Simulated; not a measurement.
Reactions of `[SiH3][O][Mg][SH]`.

Program: an electronic-structure code. Geometries: PBE0-D4/def2-TZVP. ΔE: electronic, gas phase. CCSD(T)/CBS adds triple-zeta CCSD(T) − MP2 to the extrapolated MP2 energy (def2 sets, frozen cores). This one scheme is used for every species. Functionals use def2-TZVPP. For Mg outer-core shells are correlated without core-valence functions, which leaves a few kJ/mol of doubt a bond. One conformer a species, not always the lowest.

| reaction | PBE0-D4 (kJ/mol) | MP2/CBS(def2) (kJ/mol) |
| --- | --- | --- |
| `[SiH3][O][Mg][SH]` + PH₃ → `[SiH3]P` + `[OH][Mg][SH]` | 87 | 103 |
| `[SiH3][O][Mg][SH]` + `[SiH3]N[SiH3]` → `[SiH3][O][Mg][N]([SiH3])[SiH3]` + H₂S | 43 | 32 |
| `[SiH3][O][Mg][SH]` + `CC(C)Cl` → `[SiH3][O][Mg][Cl]` + `CC(C)S` | -66 | -71 |
| `[SiH3][O][Mg][SH]` + `N[Si]N([SiH3])[SiH3]` → `[SiH3][O][Mg][N]([SiH3])[SiH3]` + `N[Si]S` | 32 | 27 |
| `[SiH3][O][Mg][SH]` + H₂S → `[SH][Mg][SH]` + silanol | 13 | 27 |
| `[SiH3][O][Mg][SH]` + NH₃ → `[NH2][Mg][SH]` + silanol | 95 | 103 |
| `[SiH3][O][Mg][SH]` + `CBN` → `[MgH][SH]` + `CB(N)O[SiH3]` | 27 | 51 |
| `[SiH3][O][Mg][SH]` + `CO[SiH2]F` → `[F][Mg][SH]` + `CO[SiH2]O[SiH3]` | -2 | 5 |
| `[SiH3][O][Mg][SH]` + H₂O → `[OH][Mg][O][SiH3]` + H₂S | 23 | 14 |
| `[SiH3][O][Mg][SH]` + `OCCO` → `[OH][Mg][SH]` + `OCCO[SiH3]` | 33 | 31 |

**Question.** Give the CCSD(T)/CBS values in the same order. (An estimate is asked.)

**Answer.** The calculation gave: 103, 31, -68, 27, 27, 102, 44, 6, 16, 34 kJ/mol.

Largest T1 diagnostic: 0.014, for `N[Si]S`.

Wall-clock times of runs on species here (3 to 15 atoms): PBE0-D4/def2-TZVPP single point (26 runs), 0.2 to 5.5 s each on 2 to 4 threads, plus one NVIDIA H100 GPU for one of the runs; PBE0-D4/def2-TZVP vibrational analysis (24 runs), 0.8 s to 4.2 min each on 2 to 4 threads, plus one NVIDIA H100 GPU for one of the runs. They ran on various AMD EPYC and Arm Neoverse processors (where recorded). Some hosts and some GPUs were shared, and the program was a development build.
